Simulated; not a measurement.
Values are calculated unless marked as measured or tabulated.
Problem. Successive ionisation energies (eV) of one element, from differences of total energies of ions in their ground configurations, starting at charge 22: 620.46, 650.83, 681.49, 769.79, 803.41, 898.40, 933.45, 1084.8, 1144.0, 1204.3, 1265.7, 1328.2, 1391.8, 1456.5, 1522.3, 1601.3, 1669.7, 1739.2, 1809.7, 1881.3, 1953.8, 2296.9. Level of theory: Dirac Kohn-Sham, exchange-only PBE, spin-unpolarised, spherical densities, finite nucleus; open shells fill j = l - 1/2 first; Fermi nuclear charge, rms radius 5.6697 fm (a radial shooting solver on a logarithmic mesh with Libxc functionals). Which element is it?

Solution. Actinium (Z = 89). The first species listed is Ac22+ in [Kr] 4d10 4f14 5s2 5p5, the last Ac43+ in [Kr] 4d10.

Cost: 23 timed runs behind this took 0.09 to 0.12 s of wall time each (median 0.1 s), on one thread (processor not recorded).
